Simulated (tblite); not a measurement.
Compound: C5H8BF4P.
Numbering: `[BH3-:1][P@+:2]1([C:3]([F:4])=[C:5]([F:6])[F:7])[CH2:8][C@H:9]([F:10])[CH2:11]1` (hydrogens: H12, H13, H14 on B1; H15, H16 on C8; H17 on C9; H18, H19 on C11)
Bond orders are those of one Lewis drawing.

Computed with GFN2-xTB (tblite), gas phase: L-BFGS steps from a force-field or distance-geometry start until the largest atomic force falls under 0.01 eV/Å.

Step 0: E = -1017.4071 eV
```
atom  x, y, z in Å  |  force x, y, z in eV/Å
B1     -0.6091    2.2274   -0.2615    0.055   0.662   0.102
P2      0.0051    0.4482   -0.1625   -1.328   3.460  -0.168
C3      1.7231    0.2512   -0.5566    1.000  -0.083  -1.182
F4      2.2053    0.9645   -1.6426   -0.801  -0.815   1.270
C5      2.5766   -0.5198    0.0969    1.678  -0.623   0.123
F6      3.8894   -0.6213   -0.2828   -1.526  -0.177   1.032
F7      2.2199   -1.2652    1.1697    0.756   0.598  -1.135
C8     -1.0696   -0.7688   -0.9351    0.325  -0.814  -1.777
C9     -1.1872   -1.5290    0.3710   -0.960   0.237  -0.031
F10    -2.5296   -1.7465    0.6356    0.609  -0.752   0.174
C11    -0.6326   -0.4421    1.2620    0.556  -0.378   2.054
H12    -0.1459    2.7991    0.6723    0.095  -0.040   0.126
H13    -0.2090    2.6745   -1.2620    0.330   0.172  -0.523
H14    -1.7890    2.2387   -0.2627   -0.207  -0.415   0.196
H15    -0.5648   -1.3400   -1.7267   -0.580   0.021  -0.174
H16    -2.0046   -0.2844   -1.2832    0.501  -0.440   0.159
H17    -0.5509   -2.4119    0.3939   -0.631  -0.542   0.091
H18    -1.4706    0.0920    1.7733    0.802  -0.091  -0.392
H19     0.1338   -0.7574    1.9935   -0.671   0.021   0.055
```

Step 1: E = -1017.7817 eV
```
atom  x, y, z in Å  |  force x, y, z in eV/Å
B1     -0.6083    2.2369   -0.2600   -0.182   1.102  -0.097
P2     -0.0139    0.4976   -0.1649   -0.670   1.124   0.084
C3      1.7374    0.2501   -0.5735    0.366  -0.891   0.423
F4      2.1938    0.9529   -1.6245   -0.269  -0.179   0.263
C5      2.6005   -0.5287    0.0986   -0.407   0.591  -0.619
F6      3.8676   -0.6238   -0.2680    0.036  -0.372   0.598
F7      2.2307   -1.2567    1.1535    0.556   0.126  -0.448
C8     -1.0650   -0.7804   -0.9605    0.204   0.138  -0.095
C9     -1.2009   -1.5256    0.3706    0.118   0.246  -0.118
F10    -2.5209   -1.7573    0.6381    0.200  -0.665   0.191
C11    -0.6247   -0.4475    1.2913   -0.017   0.046  -0.022
H12    -0.1445    2.7986    0.6741    0.106   0.075   0.171
H13    -0.2043    2.6769   -1.2695    0.239   0.189  -0.394
H14    -1.7920    2.2328   -0.2599   -0.144  -0.313   0.177
H15    -0.5730   -1.3397   -1.7292   -0.152  -0.365  -0.679
H16    -1.9975   -0.2907   -1.2810    0.296  -0.395  -0.024
H17    -0.5599   -2.4196    0.3952   -0.753  -0.258   0.074
H18    -1.4592    0.0907    1.7677    0.492   0.043  -0.062
H19     0.1242   -0.7571    1.9943   -0.021  -0.243   0.575
```

Step 2: E = -1017.9198 eV
```
atom  x, y, z in Å  |  force x, y, z in eV/Å
B1     -0.6114    2.2598   -0.2614   -0.233   1.153  -0.199
P2     -0.0316    0.5324   -0.1640   -0.070  -0.111   0.124
C3      1.7482    0.2334   -0.5706   -1.158   0.147  -0.069
F4      2.1856    0.9463   -1.6145   -0.118   0.003  -0.049
C5      2.5999   -0.5204    0.0878    0.174  -0.249   0.250
F6      3.8620   -0.6313   -0.2528    0.497  -0.343   0.340
F7      2.2441   -1.2519    1.1407    0.380  -0.005  -0.210
C8     -1.0599   -0.7812   -0.9695    0.327   0.262   0.267
C9     -1.2027   -1.5201    0.3683    0.359   0.092  -0.100
F10    -2.5148   -1.7726    0.6423    0.092  -0.511   0.143
C11    -0.6227   -0.4482    1.2993    0.090   0.125  -0.539
H12    -0.1422    2.7998    0.6777    0.097   0.196   0.197
H13    -0.1986    2.6811   -1.2788    0.151   0.234  -0.298
H14    -1.7955    2.2253   -0.2558   -0.124  -0.197   0.149
H15    -0.5782   -1.3463   -1.7423   -0.101  -0.280  -0.561
H16    -1.9900   -0.2997   -1.2807    0.068  -0.292  -0.131
H17    -0.5763   -2.4266    0.3969   -0.652  -0.145   0.049
H18    -1.4469    0.0911    1.7649    0.189   0.149   0.142
H19     0.1211   -0.7615    2.0051    0.032  -0.227   0.496
```

Question: Estimate the geometry and energy of step 3. (The exact step hangs on the optimiser's Hessian estimate; all steps are aligned on step 2, rigid shifts and turns removed.)

Answer: E = -1018.0356 eV, largest force 0.845 eV/Å
```
atom  x, y, z in Å  |  force x, y, z in eV/Å
B1     -0.6182    2.3001   -0.2661   -0.163   0.736  -0.205
P2     -0.0478    0.5610   -0.1613    0.277  -0.618   0.063
C3      1.7340    0.2250   -0.5726   -0.764  -0.110   0.345
F4      2.1760    0.9401   -1.6060   -0.052   0.195  -0.337
C5      2.6067   -0.5213    0.0859   -0.449   0.292  -0.212
F6      3.8650   -0.6438   -0.2335    0.774  -0.234   0.065
F7      2.2624   -1.2475    1.1253    0.097  -0.408   0.413
C8     -1.0491   -0.7782   -0.9740    0.320   0.110   0.178
C9     -1.1986   -1.5141    0.3646    0.267  -0.099  -0.041
F10    -2.5074   -1.7949    0.6484    0.110  -0.265   0.051
C11    -0.6184   -0.4470    1.2982    0.298   0.090  -0.435
H12    -0.1384    2.8045    0.6845    0.063   0.317   0.181
H13    -0.1910    2.6891   -1.2923    0.055   0.298  -0.208
H14    -1.8008    2.2154   -0.2497   -0.102  -0.030   0.110
H15    -0.5850   -1.3564   -1.7630   -0.134  -0.034  -0.218
H16    -1.9825   -0.3127   -1.2829   -0.090  -0.197  -0.179
H17    -0.6020   -2.4354    0.3993   -0.386  -0.123   0.015
H18    -1.4330    0.0942    1.7651   -0.015   0.184   0.230
H19     0.1182   -0.7690    2.0225   -0.106  -0.105   0.185
```

The energy changes by -0.1159 eV. The first-order estimate −F·Δx gives -0.1708 eV and the mean of the old and new forces, exact on a quadratic surface, -0.1158 eV. The step makes an angle of 40° with the force vector and moves no atom by more than 0.041 Å.

The cost below is that of the whole relaxation. The run took 2.0 s of wall time on an Arm Neoverse N1 with one thread, no GPU (shared host).
